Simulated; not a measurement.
Reactions of CH5F3Si2, SMILES `C[SiH](F)[SiH](F)F`.

Computed with an electronic-structure code on PBE0-D4/def2-TZVP structures; ΔE is electronic, products minus reactants. CCSD(T)/CBS adds triple-zeta CCSD(T) − MP2 to the extrapolated MP2 energy (def2 sets, frozen cores). This one scheme is used for every species. Each species was taken in one conformer, which may not be the lowest.

Order these by ΔE at CCSD(T)/CBS, lowest first. (An estimate is asked.)
A. `C[SiH](F)[SiH](F)F` + `BCB` → `BC(B)C` + `F[SiH2][SiH](F)F`
B. `C[SiH](F)[SiH](F)F` + `C#C[SiH3]` → `F[SiH](F)C#C[SiH3]` + `C[SiH2]F`
C. `C[SiH](F)[SiH](F)F` + `O[SiH2]S` → `O[SiH2]S[SiH](F)F` + `C[SiH2]F`
D. `C[SiH](F)[SiH](F)F` + `C=N` → `C=N[SiH](F)F` + `C[SiH2]F`
E. `C[SiH](F)[SiH](F)F` → `C[Si]F` + `F[SiH2]F`
F. `C[SiH](F)[SiH](F)F` → `F[SiH](F)F` + `C[SiH]`
G. `C[SiH](F)[SiH](F)F` + H₂ → `C[SiH2][SiH](F)F` + H–F

C (-0.97 eV), D (-0.84 eV), B (-0.69 eV), A (+0.62 eV), G (+1.07 eV), E (+1.77 eV), F (+1.93 eV).

Largest T1 diagnostic: 0.014, for `C[Si]F`.

Wall times of runs on species here: PBE0-D4/def2-TZVP vibrational analysis (16 runs), 0.15 s to 3.3 min each. They ran on 2 to 4 threads of various AMD EPYC and Arm Neoverse processors (where recorded). Some shared hosts; development build.
